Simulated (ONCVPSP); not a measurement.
## Cutoff test, Np (Z = 93), ONCV

Np, optimised norm-conserving Vanderbilt (ONCV), made with ONCVPSP 4.0.1 (PBE, scalar-relativistic). Core [Xe] 4f14 5d10, reference 5f4 6s2 6p6 6d1 7s2. Waves: 6s+7s: rc 2.25 bohr, ncon 3, nbas 6, qcut 6.5 1/bohr, 2 projectors; 6p: rc 2.65 bohr, ncon 4, nbas 8, qcut 6.6 1/bohr, 2 projectors, debl 2.2 Ha; 6d: rc 4.00 bohr, ncon 4, nbas 9, qcut 3.5 1/bohr, 1 projector; 5f: rc 1.20 bohr, ncon 4, nbas 7, qcut 8.5 1/bohr, 2 projectors, debl 2.7 Ha. Local part: polynomial inside 0.75 bohr (lpopt 1, dvloc0 4 Ha). Core correction: Teter function, fcfact 3, rcfact 1.5.

**Question.** For each optimised wave give the share of its norm inside rc, the residual kinetic energy above qcut (Ha) and the cutoffs (Ha) for errors of 10, 1, 0.1 and 0.01 mHa per electron.

**Answer.**

| wave | norm inside rc | residual KE | 10 mHa | 1 mHa | 0.1 mHa | 0.01 mHa |
| --- | --- | --- | --- | --- | --- | --- |
| 6s | 0.948 | 1.8e-07 | 9.8 | 12.8 | 15.2 | 16.9 |
| 7s | 0.067 | 3.3e-08 | 8.0 | 11.6 | 14.5 | 16.7 |
| 6p | 0.918 | 9.2e-09 | 4.5 | 10.7 | 13.5 | 15.8 |
| p projector 2 | 0.219 | 1.8e-08 | 8.0 | 12.5 | 15.1 | 17.2 |
| 6d | 0.757 | 2.0e-06 | 3.1 | 4.1 | 4.9 | 5.6 |
| 5f | 0.455 | 3.5e-02 | 61.4 | 128.3 | 148.0 | 199.6 |
| f projector 2 | 0.070 | 2.0e-02 | 39.3 | 65.1 | 122.0 | 188.4 |

The occupied waves need 128 Ha and 148 Ha for 1 and 0.1 mHa. Note: ghosts flagged at negative energy: s at -601.8 eV, p at -267.7 eV, d at -139.7 eV; GHOST(+) flagged for s at 91.0 eV. A true bound ghost makes a file unfit for plane-wave use. 1 of 4 tests not solved or not reliable.

The ONCVPSP run behind this took 6.8 s (wall time) on one thread (processor not recorded).
